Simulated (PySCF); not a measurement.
Species: C₄H₅BF₂.
Numbering: `[CH2:1]=[CH:2]/[CH:3]=[CH:4]/[B:5]([F:6])[F:7]` (hydrogens: H8, H9 on C1; H10 on C2; H11 on C3; H12 on C4)

The calculation used PySCF 2.14.0, PBE0-D3(BJ)/def2-SVP geometry optimisation, gas phase.

(1) What internal coordinates does the optimisation give?

Results:

(1) 
```csv
bond,length (Å)
C1=C2,1.342
C2–C3,1.450
C3=C4,1.351
C4–B5,1.540
"B5–F6, B5–F7",1.324
C1–H8,1.092
C1–H9,1.095
C2–H10,1.096
C3–H11,1.098
C4–H12,1.096
```

Bonds in one row agree within 0.01 Å and their mean is given. A selection of angles:
```csv
angle,degrees
C2–C1–H8,121.7
C2–C1–H9,121.1
H8–C1–H9,117.2
C1–C2–C3,123.4
C1–C2–H10,119.8
C3–C2–H10,116.9
C2–C3–C4,125.2
C2–C3–H11,116.2
C4–C3–H11,118.7
C3–C4–B5,121.4
C3–C4–H12,118.7
B5–C4–H12,119.9
C4–B5–F6,122.2
F6–B5–F7,116.3
```

Dihedral angles: C1–C2–C3–C4 179° (antiperiplanar); C2–C3–C4–B5 -179° (antiperiplanar); C3–C4–B5–F6 179° (antiperiplanar).

B5 (three-coordinate boron) is planar (angles 122.2°, 121.6° and 116.3°, sum 360.0°, 0.00 Å off the plane of its three neighbours). Of the pairs four or more bonds apart, F7···H11 is among the closest relative to their van der Waals radii: 2.58 Å, 97 % of the sum of Bondi's values. The 3 C–C bonds span 1.342 Å (C1=C2, drawn double) to 1.450 Å (C2–C3, drawn single), a spread of 0.108 Å. The 7 heavy atoms lie in one plane (0.010 Å rms).

Point group: Cs (every atom within 0.08 Å of its image). No frequency check. One conformer, not necessarily the lowest.

Time: 59 s wall; peak memory 0.52 GiB. Hardware: one thread, Arm Neoverse N1 (aarch64) (shared host). This is the geometry optimisation.
